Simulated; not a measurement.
Results of a calculation; reference values are marked as such.
Md3+, configuration [Rn] 5f12. Code: a radial shooting solver on a logarithmic mesh with Libxc functionals. Model: Dirac Kohn-Sham, PBE, spin-unpolarised, spherical densities, finite nucleus; open shells fill j = l - 1/2 first; Fermi nuclear charge, rms radius 5.89 fm (estimated from 0.836 A^(1/3) + 0.57 fm).

Radial electron density D(r) = 4 pi r^2 rho(r):

r (bohr)   D(r) (e/bohr)
0.0005736          19.55
0.0007712          28.37
0.001037           40.45
0.001383           55.97
0.001859           76.12
0.00248            99.32
0.003334           124.9
0.004483           148.3
0.005979           163.3
0.008039           165.8
0.01081            155.7
0.01441            144.6
0.01938            149.7
0.02606            176.9
0.03475            199.4
0.04672            186.3
0.06232            163.5
0.08378            182.8
0.1126             195.1
0.1502             146.8
0.202              134.8
0.2716             145.7
0.3622             89.17
0.487              54.34
0.6547             50.58
0.8733             33.87
1.174              19.43
1.566              9.784
2.105              3.035
2.831             0.4831
3.775            0.03547
5.076          0.0007919

D(r) has 4 maxima, at r = 0.00730, 0.0365, 0.103, 0.251 bohr, and minima at 0.0157, 0.0643, 0.181 bohr, inside which lie 2.13, 10.77, 30.27 electrons.

The run behind this took 0.16 s of wall time on one thread (processor not recorded).
